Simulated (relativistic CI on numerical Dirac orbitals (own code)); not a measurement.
What each ingredient does to the levels of Ts LXXX

Base calculation: Dirac-Coulomb-Breit CI, KLI orbitals optimised for each configuration, a model potential for QED, unscaled Slater integrals.

Configuration list (outside the closed core [Ar] 3d10): 4s²4p⁶4d², 4s²4p⁶4d4f, 4s²4p⁵4d³, 4s²4p⁵4d²4f, 4s4p⁶4d³, 4s4p⁶4d²4f, 4s²4p⁶4f5s, 4s²4p⁶4d5s, 4s²4p⁶4d5p, 4s²4p⁶4f², 4s²4p⁵4f³, 4s4p⁶4f³, 4s²4p⁶4f5p, 4s²4p⁵4f²5p, 4s4p⁶4f²5p. Double excitations out of closed p, d and f shells are left out; levels of such configurations are missing from the list, as are those of other unlisted configurations, and high levels can miss mixing partners.

The lowest level and the first level of each name with at least 55 % of one term (blank where a level has no safe partner in the second run):

```json
{"Level": "4s²4p⁶4d² ³F2", "Base (eV)": "0.000", "Shift (eV)": "0.000"}
{"Level": "4s²4p⁶4d² ³P0", "Base (eV)": "18.219", "Shift (eV)": "0.000"}
{"Level": "4s²4p⁶4d² ³F3", "Base (eV)": "198.225", "Shift (eV)": "+0.001"}
{"Level": "4s²4p⁶4d² ¹G4", "Base (eV)": "209.035", "Shift (eV)": "+0.001"}
{"Level": "4s²4p⁶4d² ³P1", "Base (eV)": "209.150", "Shift (eV)": "0.000"}
{"Level": "4s²4p⁶4d² ³F4", "Base (eV)": "402.525", "Shift (eV)": "+0.001"}
{"Level": "4s²4p⁶4d² ¹S0", "Base (eV)": "427.200", "Shift (eV)": "-0.002"}
{"Level": "4s²4p⁶4d4f ³H°4", "Base (eV)": "577.751", "Shift (eV)": "+2.140"}
{"Level": "4s²4p⁶4d4f ³H°5", "Base (eV)": "659.022", "Shift (eV)": "+2.083"}
{"Level": "4s²4p⁵4d³ ³I°7", "Base (eV)": "735.954", "Shift (eV)": "+0.206"}
```

At this charge energies of transitions that change n are usually good to better than 1 %, and those within a shell (Δn = 0) to a few per cent.

Q: One thing was changed in a second run, which moved the levels as shown. Which?
A. one mean potential for all configurations
B. non-relativistic limit
C. P86 correlation estimate
D. QED terms removed
E. Breit term removed
F. configuration mixing switched off

A: C. P86 correlation estimate. A correlation estimate moves all levels of a configuration together before mixing; mixed levels move by a weighted share.

LS names give the leading component of a level, which can be under half, so a name can repeat, a term be missing and a line seem to break the LS rules.

Time and hardware: two timed runs behind this needed 2.1 s of wall time each, on one thread of AMD EPYC 7R43 (Zen 3). The hosts were shared, so the times are rough.
